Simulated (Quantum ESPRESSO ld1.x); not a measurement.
Values are calculated unless marked as measured or tabulated.
Species: Cf13+. Configuration: [Hg] 5f3 6p2. Level of theory: scalar-relativistic Kohn-Sham, revPBE, spin-unpolarised, spherical densities, point nucleus (ld1.x of Quantum ESPRESSO 7.5).

Normalised radial functions P(r) = r R(r), r in bohr:

r,4f,5s,5f
0.0005914,0.0000,0.1389,0.0000
0.0007825,0.0000,0.1647,0.0000
0.001044,0.0000,0.1946,0.0000
0.001381,0.0000,0.2263,0.0000
0.001842,0.0000,0.2599,0.0000
0.002457,0.0000,0.2916,0.0000
0.00325,0.0000,0.3158,0.0000
0.004335,0.0000,0.3263,0.0000
0.005736,0.0001,0.3126,0.0000
0.007651,0.0002,0.2610,0.0001
0.01012,0.0006,0.1625,0.0003
0.0135,0.0016,0.0060,0.0007
0.01786,0.0043,-0.1871,0.0019
0.02383,0.0115,-0.3812,0.0052
0.03178,0.0295,-0.4816,0.0133
0.04205,0.0705,-0.3837,0.0318
0.05608,0.1620,-0.0310,0.0726
0.0742,0.3359,0.4336,0.1495
0.09897,0.6425,0.6790,0.2817
0.1309,1.0675,0.3382,0.4544
0.1747,1.5432,-0.4858,0.6156
0.2311,1.8484,-0.9596,0.6336
0.3082,1.7911,-0.3588,0.3759
0.4111,1.3399,0.9224,-0.1694
0.5439,0.7530,1.6031,-0.7773
0.7254,0.2874,1.2334,-1.1551
0.9599,0.0718,0.5239,-1.0960
1.28,0.0096,0.1141,-0.7112
1.694,0.0006,0.0122,-0.3065
2.259,0.0000,0.0005,-0.0747
2.989,0.0000,0.0000,-0.0092
3.987,0.0000,0.0000,-0.0004

4f: eigenvalue -756.17 eV, 0 radial nodes, <r> = 0.315 bohr, 90 % of the charge inside 0.483 bohr. 5s: eigenvalue -638.15 eV, 4 radial nodes at r = 0.0136, 0.0572, 0.149, 0.335 bohr, <r> = 0.584 bohr, 90 % of the charge inside 0.822 bohr. 5f: eigenvalue -220.89 eV, 1 radial node at r = 0.380 bohr, <r> = 0.901 bohr, 90 % of the charge inside 1.33 bohr.

Run time: the run behind this took 0.95 s (wall time) on one thread of Intel Xeon at 2.6 GHz. The host was shared, so the time is rough.
